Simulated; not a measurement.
Results of a calculation; reference values are marked as such.
The mean radii <r> (bohr) of the occupied orbitals of an atom or ion are listed with their occupations. Code: a radial shooting solver on a logarithmic mesh with Libxc functionals. Model: scalar-relativistic Kohn-Sham, PBE, spin-polarised, spherical densities, point nucleus.

orbital  occ.      <r>
1s up       1  0.01320
1s down     1  0.01320
2s up       1  0.05542
2s down     1  0.05542
2p up       3  0.05200
2p down     3  0.05200
3s up       1   0.1431
3s down     1   0.1430
3p up       3   0.1479
3p down     3   0.1479
3d up       5   0.1347
3d down     5   0.1347
4s up       1   0.3091
4s down     1   0.3091
4p up       3   0.3340
4p down     3   0.3340
4d up       5   0.3462
4d down     5   0.3462
4f up       7   0.3405
4f down     7   0.3404
5s up       1   0.6399
5s down     1   0.6381
5p up       3   0.7223
5p down     3   0.7194
5d up       5   0.8450
5d down     5   0.8402
6s up       1    1.398
6p up       3    1.716
6p down     3    1.751
5f up       6    1.307
7s up       1    3.370
6f up       1    7.920

Name the element and its charge. Open shells, if any, are filled with parallel spins first.

Answer. Z = 94, plutonium, charge +1: Pu+ in [Xe] 4f14 5d10 5f6 6s1 6p6 7s1 6f1. The 1s radius gives Z: for a bare nucleus <r> = (2 gamma + 1)/(2Z) with gamma = sqrt(1 - (Z/c)^2), 0.01306 bohr for Z = 94, and screening makes it slightly larger (0.01320 here). The occupations add up to 93, and the charge is Z minus that.

Cost: the run behind this took 0.53 s (wall time) on one thread (processor not recorded).
